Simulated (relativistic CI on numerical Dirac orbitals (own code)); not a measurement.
# The 7-electron sequence from Fr LXXXI to Lr XCVII

These numbers are calculated, not measured: Dirac-Coulomb-Breit CI, KLI orbitals optimised for each configuration, a model potential for QED, unscaled Slater integrals (own radial code, finite nucleus).

Configurations in the expansion (outside the closed core 1s2): 2s2 2p3, 2s 2p4, 2p5, 2p4 3s, 2s2 2p2 3s, 2p4 3p, 2p4 3d. Levels of other configurations are missing.

Energies above each ion's lowest level, in eV. Levels are followed by their leading LS label, which can pass from one level to another where the coupling changes.

| Ion | 2s2 2p3 2P°_3/2 | 2s2 2p3 4S°_3/2 | 2s2 2p3 2D°_5/2 | 2s2 2p3 2P°_1/2 | 2s 2p4 4P_5/2 | 2s 2p4 2S_1/2 | 2s 2p4 2P_3/2 |
| --- | --- | --- | --- | --- | --- | --- | --- |
| Fr LXXXI | 0 | 2998.2 | 3020.5 | 3090.7 | 3453 | 3588.6 | 3589.9 |
| Ra LXXXII | 0 | 3169.8 | 3191.9 | 3263.7 | 3633.8 | 3771.8 | 3773 |
| Ac LXXXIII | 0 | 3349.9 | 3371.9 | 3445.2 | 3823.7 | 3964 | 3965.3 |
| Th LXXXIV | 0 | 3538.9 | 3560.5 | 3635.4 | 4021.4 | 4164.1 | 4165.5 |
| Pa LXXXV | 0 | 3737.2 | 3758.6 | 3835.1 | 4229.9 | 4375.1 | 4376.4 |
| Cm XC | 0 | 4884.4 | 4904.2 | 4988.9 | 5425 | 5582.9 | 5584.5 |
| Bk XCI | 0 | 5148.7 | 5168.2 | 5254.6 | 5699.1 | 5859.7 | 5861.3 |
| Cf XCII | 0 | 5425.9 | 5445 | 5533.2 | 5985.7 | 6149 | 6150.6 |
| Es XCIII | 0 | 5716.9 | 5735.5 | 5825.5 | 6286.2 | 6452.1 | 6453.9 |
| Fm XCIV | 0 | 6022.1 | 6040.3 | 6132.1 | 6600.2 | 6768.9 | 6770.8 |
| Md XCV | 0 | 6342.5 | 6360.3 | 6453.9 | 6929.7 | 7101.1 | 7103.1 |
| No XCVI | 0 | 6678.8 | 6696.1 | 6791.6 | 7274.7 | 7449 | 7451 |
| Lr XCVII | 0 | 7031.7 | 7048.5 | 7145.9 | 7635 | 7812.1 | 7814.3 |

The lowest level keeps the configuration 2s2 2p3 and J = 3/2 throughout.

Between Z = 100 and 103 the energy of 2s2 2p3 4S°_3/2 follows a local power law Z^5.2. For orientation: electrostatic splittings inside a shell grow about linearly with the screened charge, excitations that change n as its square, and fine structure as its fourth power; written in Z itself the exponents are larger, since the screened charge grows faster in proportion.

Time and hardware: 13 timed runs behind this needed 0.27 to 0.33 s of wall time each (median 0.29 s), on one thread (processor not recorded).
